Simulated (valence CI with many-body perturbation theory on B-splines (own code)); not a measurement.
The numbers below are computed, except where a source is named.
# Ladder of approximations for Md⁵⁰⁺

Level of theory: valence CI with perturbative core correlation (CI+MBPT): five valence electrons over a frozen Dirac-Fock core [Kr] 4d10, radial functions for each j: 7 s, 7 p, 7 d, 7 f, 4 g, 2 h, with the one-electron correlation potential Σ1 (screened to all orders), the two-electron term Σ2, the three-electron term Σ3, Breit, model QED; selected single and double excitations, second order for the rest (own B-spline code, finite nucleus).

No measured spectrum was set against this ion. As an estimate, large intervals hold to a few tenths of a per cent, small ones and those within an open d or f shell to about a per cent. Among the levels kept, up to 520 cm⁻¹ of a level comes from second order outside the variational space, and about a tenth of that is noise between levels of different J, which matters for small intervals. Only levels of the ground parity were solved; by the run's estimate the other parity begins above the list, which can be wrong where configurations are misplaced.

Each rung adds one term. CI alone is the Dirac-Coulomb CI over the frozen core; QED comes last and gives the full result, which names the levels. Energies are above (4f5/2^5) J=5/2 on the same rung, in cm⁻¹.

Levels are named by their leading jj configuration (3d3/2^4 stands for four electrons in 3d with j = 3/2), which in mixed levels can hold well under half, so a name can repeat and another be missing. Letters in brackets count levels of one name in rising energy.

```csv
Level,CI alone
(4f5/2^4 4f7/2) J=7/2 [a],157206
(4f5/2^4 4f7/2) J=5/2 [a],169807
(4f5/2^4 4f7/2) J=3/2 [a],176991
(4f5/2^4 4f7/2) J=1/2,194592
(4f5/2^4 4f7/2) J=15/2,210794
(4f5/2^4 4f7/2) J=9/2 [a],211520
(4f5/2^4 4f7/2) J=11/2 [a],226452
(4f5/2^4 4f7/2) J=13/2,234802
(4f5/2^4 4f7/2) J=7/2 [b],242518
(4f5/2^4 4f7/2) J=9/2 [b],268209
(4f5/2^4 4f7/2) J=5/2 [b],283708
(4f5/2^4 4f7/2) J=11/2 [b],297784
(4f5/2^4 4f7/2) J=3/2 [b],306224
(4f5/2^3 4f7/2^2) J=9/2 [a],348738
(4f5/2^3 4f7/2^2) J=5/2 [a],355502
(4f5/2^3 4f7/2^2) J=15/2 [a],371453
```

Question: What do these energies become with core correlation, Breit and QED?

Answer: (4f5/2^4 4f7/2) J=7/2 [a] 157157 (-49); (4f5/2^4 4f7/2) J=5/2 [a] 169624 (-182); (4f5/2^4 4f7/2) J=3/2 [a] 177208 (+218); (4f5/2^4 4f7/2) J=1/2 193649 (-944); (4f5/2^4 4f7/2) J=15/2 201888 (-8906); (4f5/2^4 4f7/2) J=9/2 [a] 207609 (-3912); (4f5/2^4 4f7/2) J=11/2 [a] 220655 (-5798); (4f5/2^4 4f7/2) J=13/2 226360 (-8442); (4f5/2^4 4f7/2) J=7/2 [b] 238612 (-3906); (4f5/2^4 4f7/2) J=9/2 [b] 261894 (-6315); (4f5/2^4 4f7/2) J=5/2 [b] 279795 (-3913); (4f5/2^4 4f7/2) J=11/2 [b] 290011 (-7774); (4f5/2^4 4f7/2) J=3/2 [b] 301084 (-5139); (4f5/2^3 4f7/2^2) J=9/2 [a] 347245 (-1493); (4f5/2^3 4f7/2^2) J=5/2 [a] 355114 (-388); (4f5/2^3 4f7/2^2) J=15/2 [a] 363696 (-7757).

Question: How does the ionisation energy move along the ladder, and which term matters most?

Answer: CI alone 2725.1, + Σ1 2728.9, + Σ2 2743.6, + Σ3 2743.7, + Breit 2742.1, + QED 2742.3 eV. The largest step is Σ2, 14.7 eV. NIST lists 2680 ± 140 eV (theoretical).

Timing: the run behind this took 7.5 min (wall time) on one thread of AMD EPYC 9R14 (Zen 4). The host was shared with other jobs, which can slow a run.
